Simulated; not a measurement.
Reactions of `[Cl][Hf]([Cl])([Cl])[I]`.

Isolated molecules relaxed with PBE0-D4/def2-TZVP; ΔE leaves out vibrations. CCSD(T)/CBS is the MP2 limit (def2-TZVPP, def2-QZVPP) plus CCSD(T) − MP2 in def2-TZVPP, frozen cores. This one scheme is used for every species. Functionals use def2-TZVPP. Elements past krypton have def2 core potentials. For Br, Ge, Hf, I, K, Se outer-core shells are correlated without core-valence functions, which leaves a few kJ/mol of doubt a bond. Scalar relativity is left out up to krypton. One conformer a species, not always the lowest. Close contacts that the SMILES don't draw, and that count in the energies: H···Hf 2.67 Å in `CC[Se][Hf]([Cl])([Cl])[Cl]`.

| reaction | CCSD(T)/CBS(def2) (kJ/mol) |
| --- | --- |
| `[Cl][Hf]([Cl])([Cl])[I]` + `C=C[Se]CC` → `CC[Se][Hf]([Cl])([Cl])[Cl]` + `C=CI` | 57 |
| `[Cl][Hf]([Cl])([Cl])[I]` + `C=C(Br)BC` → `[Cl][Hf]([Cl])([Cl])[Br]` + `C=C(I)BC` | ? |
| `[Cl][Hf]([Cl])([Cl])[I]` + `O[SiH](F)[SiH2]F` → `[F][Hf]([Cl])([Cl])[Cl]` + `O[SiH](I)[SiH2]F` | ? |
| `[Cl][Hf]([Cl])([Cl])[I]` + `[NH2][K]` → `[NH2][Hf]([Cl])([Cl])[Cl]` + `[K][I]` | -192 |
| `[Cl][Hf]([Cl])([Cl])[I]` + `O[SiH2][GeH2][F]` → `[OH][Hf]([Cl])([Cl])[I]` + `[F][GeH2][SiH2]Cl` | 12 |
| `[Cl][Hf]([Cl])([Cl])[I]` + `C=C[Si](N)(N)O` → `[OH][Hf]([Cl])([Cl])[I]` + `C=C[Si](N)(N)Cl` | 15 |
| `[Cl][Hf]([Cl])([Cl])[I]` + `N[Si]1(Cl)CO1` → `[Cl][Hf]([Cl])([Cl])[Cl]` + `N[Si]1(I)CO1` | 3 |
| `[Cl][Hf]([Cl])([Cl])[I]` + `COC[SeH]` → `[Cl][Hf]([Cl])([Cl])[SeH]` + `COCI` | 41 |
| `[Cl][Hf]([Cl])([Cl])[I]` + `[SiH3][SiH2]S` → `[SH][Hf]([Cl])([Cl])[Cl]` + `[SiH3][SiH2]I` | ? |
| `[Cl][Hf]([Cl])([Cl])[I]` + HCl → `[Cl][Hf]([Cl])([Cl])[Cl]` + HI | -8 |

(1) Fill in the missing values. (Estimate.)

Largest T1 diagnostic: 0.014, for `[SH][Hf]([Cl])([Cl])[Cl]`.

Results:

(1) The calculation gave: `[Cl][Hf]([Cl])([Cl])[I]` + `C=C(Br)BC` → `[Cl][Hf]([Cl])([Cl])[Br]` + `C=C(I)BC`: -21.4 kJ/mol; `[Cl][Hf]([Cl])([Cl])[I]` + `O[SiH](F)[SiH2]F` → `[F][Hf]([Cl])([Cl])[Cl]` + `O[SiH](I)[SiH2]F`: +24.1 kJ/mol; `[Cl][Hf]([Cl])([Cl])[I]` + `[SiH3][SiH2]S` → `[SH][Hf]([Cl])([Cl])[Cl]` + `[SiH3][SiH2]I`: +22.6 kJ/mol.

Wall-clock times of runs on species here (2 to 14 atoms): PBE0-D4/def2-TZVPP single point (29 runs), 0.2 to 6 s each on 2 to 4 threads, plus one NVIDIA H100 GPU for 4 of the runs; PBE0-D4/def2-TZVP vibrational analysis (21 runs), 1.5 s to 3.7 min each on 2 to 4 threads, plus one NVIDIA H100 GPU for one of the runs. They ran on various AMD EPYC, Arm Neoverse and Intel Xeon processors (where recorded). Some hosts and some GPUs were shared with other jobs. The program was a development build.
